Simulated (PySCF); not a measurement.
PySCF input (TPSS/def2-TZVPD):

```python
from pyscf import gto, scf, dft

mol = gto.M(
    atom='''
    Na   -0.94533733   -0.37410491   -0.72509004
    O     1.15903644    0.34829250    0.88122968
    H     1.12641913    1.32881402    0.92615296
    ''',
    basis='def2-tzvpd',
    charge=0,
    spin=2,
    verbose=4,
)

mf = dft.UKS(mol, xc='tpss').density_fit(auxbasis='def2-universal-jkfit')
mf.grids.level = 3
mf.conv_tol = 1e-9
mf.max_cycle = 100
mf.max_memory = 1500
mf.kernel()
if not mf.converged:
    mf = mf.newton()
    mf.kernel(mf.make_rdm1())
for _ in range(2):
    mo, _, stable, _ = mf.stability(return_status=True)
    if stable:
        break
    mf.kernel(mf.make_rdm1(mo, mf.mo_occ))
mf.analyze()
```

End of the output:

```
Extra cycle  E= -238.06690696033  delta_E= -1.3e-11  |g|= 2.79e-06  |ddm|= 1.09e-05
converged SCF energy = -238.06690696033  <S^2> = 2.0025024  2S+1 = 3.0016678
uhf_internal: lowest eigs of H = [0.01163964 0.12740502 0.1319267 ]
<class 'pyscf.df.df_jk.DFUKS'> wavefunction is stable in the internal stability analysis
**** SCF Summaries ****
Total Energy =                        -238.066906960329959
Nuclear Repulsion Energy =              23.128486191928417
One-electron Energy =                 -377.729118136850502
Two-electron Energy =                  116.533724984592169
Two-electron Coulomb Energy =          139.852204557853753
DFT Exchange-Correlation Energy =      -23.318479573261591
HOMO-LUMO gap [eV] =                    -3.971230603994417
**** MO energy ****
                             alpha | beta                alpha | beta
MO #1   energy= -38.1399475017584  | -38.1389656829755  occ= 1 | 1
MO #2   energy= -18.9931451151435  | -18.966702711983   occ= 1 | 1
MO #3   energy= -2.10833388810196  | -2.10596020491927  occ= 1 | 1
MO #4   energy= -1.05716457110725  | -1.05474609195627  occ= 1 | 1
MO #5   energy= -1.05709936009992  | -1.05468365613402  occ= 1 | 1
MO #6   energy= -1.05640039735706  | -1.05405836374197  occ= 1 | 1
MO #7   energy= -0.98282085851389  | -0.918739599174828 occ= 1 | 1
MO #8   energy= -0.462160106990304 | -0.439185725322808 occ= 1 | 1
MO #9   energy= -0.401360242191117 | -0.308317579523411 occ= 1 | 1
MO #10  energy= -0.331579455332772 | -0.245623104920767 occ= 1 | 0
MO #11  energy= -0.0996830708087373 | -0.0685903909975565 occ= 1 | 0
MO #12  energy= -0.0430882872738986 | -0.0162386016923409 occ= 0 | 0
MO #13  energy= -0.032406928175666 | 0.000794308618614594 occ= 0 | 0
MO #14  energy= -0.0280667275614037 | 0.00168619768603317 occ= 0 | 0
MO #15  energy= 0.0134443687383454 | 0.034689621005218  occ= 0 | 0
MO #16  energy= 0.0178781460494445 | 0.0360251148599331 occ= 0 | 0
MO #17  energy= 0.0188683343590395 | 0.0378606921884401 occ= 0 | 0
MO #18  energy= 0.0253903545819661 | 0.0540930795595145 occ= 0 | 0
MO #19  energy= 0.029302246245351  | 0.0567684085580314 occ= 0 | 0
MO #20  energy= 0.0625409240601412 | 0.0816807596787745 occ= 0 | 0
MO #21  energy= 0.0665392270052296 | 0.0934791012317926 occ= 0 | 0
MO #22  energy= 0.105360874649051  | 0.120893582133958  occ= 0 | 0
MO #23  energy= 0.137787296195095  | 0.152318977884658  occ= 0 | 0
MO #24  energy= 0.141175102894758  | 0.159226558571583  occ= 0 | 0
MO #25  energy= 0.147815776047295  | 0.167612996141978  occ= 0 | 0
MO #26  energy= 0.158850246503583  | 0.180118126859839  occ= 0 | 0
MO #27  energy= 0.164547337118392  | 0.18675709759853   occ= 0 | 0
MO #28  energy= 0.171290746239689  | 0.190285847761246  occ= 0 | 0
MO #29  energy= 0.190084216831753  | 0.211635242884369  occ= 0 | 0
MO #30  energy= 0.195724766871721  | 0.215198899603253  occ= 0 | 0
MO #31  energy= 0.203008268007896  | 0.221675264085436  occ= 0 | 0
MO #32  energy= 0.242814170357491  | 0.259457509389231  occ= 0 | 0
MO #33  energy= 0.284724516877485  | 0.297882242293522  occ= 0 | 0
MO #34  energy= 0.296300021685384  | 0.310603466723528  occ= 0 | 0
MO #35  energy= 0.390494907798419  | 0.401840901094452  occ= 0 | 0
MO #36  energy= 0.4224008733672    | 0.436776246538617  occ= 0 | 0
MO #37  energy= 0.42890605384117   | 0.438902228308154  occ= 0 | 0
MO #38  energy= 0.444259963141167  | 0.461743275065117  occ= 0 | 0
MO #39  energy= 0.513306295400255  | 0.519189638104869  occ= 0 | 0
MO #40  energy= 0.565613335726219  | 0.619216756255991  occ= 0 | 0
MO #41  energy= 0.614952382817911  | 0.62152616065073   occ= 0 | 0
MO #42  energy= 0.680571642774318  | 0.699093251932887  occ= 0 | 0
MO #43  energy= 0.736623817457776  | 0.750050200322733  occ= 0 | 0
MO #44  energy= 0.880831506034326  | 0.904787971558669  occ= 0 | 0
MO #45  energy= 1.0168620795261    | 1.00938345967402   occ= 0 | 0
MO #46  energy= 1.0183710472155    | 1.01106973046031   occ= 0 | 0
MO #47  energy= 1.03615965798319   | 1.03359411275094   occ= 0 | 0
MO #48  energy= 1.04989732618054   | 1.04733032996199   occ= 0 | 0
MO #49  energy= 1.102439016708     | 1.09961613234243   occ= 0 | 0
MO #50  energy= 1.1807334148325    | 1.18261187353746   occ= 0 | 0
MO #51  energy= 1.18271167877954   | 1.18363131207843   occ= 0 | 0
MO #52  energy= 1.23711543327908   | 1.24200692722307   occ= 0 | 0
MO #53  energy= 1.44170140482343   | 1.47816535407665   occ= 0 | 0
MO #54  energy= 1.52232884334628   | 1.53040875421662   occ= 0 | 0
MO #55  energy= 1.62055497356774   | 1.66586752805793   occ= 0 | 0
MO #56  energy= 1.6375001471257    | 1.67485163454803   occ= 0 | 0
MO #57  energy= 1.66078826045709   | 1.71875598324987   occ= 0 | 0
MO #58  energy= 2.00080938955537   | 2.04090315127011   occ= 0 | 0
MO #59  energy= 2.07264439022428   | 2.08065707480295   occ= 0 | 0
MO #60  energy= 2.40457487296982   | 2.42737401962226   occ= 0 | 0
MO #61  energy= 2.55814814561444   | 2.66438881230175   occ= 0 | 0
MO #62  energy= 2.64337322590561   | 2.67847664583764   occ= 0 | 0
MO #63  energy= 2.75028895773053   | 2.78221357946271   occ= 0 | 0
MO #64  energy= 2.93606821271458   | 2.9875789413735    occ= 0 | 0
MO #65  energy= 3.50089323754783   | 3.50763628253019   occ= 0 | 0
MO #66  energy= 3.69755009370359   | 3.74512601719718   occ= 0 | 0
MO #67  energy= 5.01104302978676   | 5.07420423351704   occ= 0 | 0
MO #68  energy= 5.01305326890592   | 5.08268427623498   occ= 0 | 0
MO #69  energy= 5.0266559550654    | 5.10563502572813   occ= 0 | 0
MO #70  energy= 5.02750031015737   | 5.10851633963484   occ= 0 | 0
MO #71  energy= 5.29829837732594   | 5.38083138245942   occ= 0 | 0
MO #72  energy= 5.35496588788629   | 5.40092126711994   occ= 0 | 0
MO #73  energy= 5.61805519557599   | 5.61741352071658   occ= 0 | 0
MO #74  energy= 5.61856330475451   | 5.61792383565765   occ= 0 | 0
MO #75  energy= 5.62705861398616   | 5.62692361388831   occ= 0 | 0
MO #76  energy= 5.63390056813939   | 5.63378913780894   occ= 0 | 0
MO #77  energy= 5.65717726837833   | 5.65689511010793   occ= 0 | 0
MO #78  energy= 6.00799786778774   | 6.09862488239175   occ= 0 | 0
MO #79  energy= 6.20671849732843   | 6.33849154572749   occ= 0 | 0
MO #80  energy= 6.23331509236024   | 6.36380748173695   occ= 0 | 0
MO #81  energy= 6.2903903721072    | 6.42087233398547   occ= 0 | 0
MO #82  energy= 6.37754100657007   | 6.43300086204284   occ= 0 | 0
MO #83  energy= 6.8859577137108    | 6.9646829391746    occ= 0 | 0
MO #84  energy= 43.2942364311733   | 43.3319780504857   occ= 0 | 0

To work with the spin densities directly, `use mulliken_meta_spin()` only printing them here.

 ** Mulliken spin pop alpha/beta on meta-lowdin orthogonal AOs **
 ** Mulliken Spin Density (per AO)  **
spin_pop of  0 Na 1s        0.00000
spin_pop of  0 Na 2s        0.00018
spin_pop of  0 Na 3s        0.94776
spin_pop of  0 Na 4s        0.00001
spin_pop of  0 Na 5s        0.00162
spin_pop of  0 Na 2px      -0.00004
spin_pop of  0 Na 2py      -0.00005
spin_pop of  0 Na 2pz      -0.00004
spin_pop of  0 Na 3px       0.00300
spin_pop of  0 Na 3py       0.00192
spin_pop of  0 Na 3pz       0.00139
spin_pop of  0 Na 4px       0.00014
spin_pop of  0 Na 4py       0.00003
spin_pop of  0 Na 4pz       0.00009
spin_pop of  0 Na 5px       0.00094
```
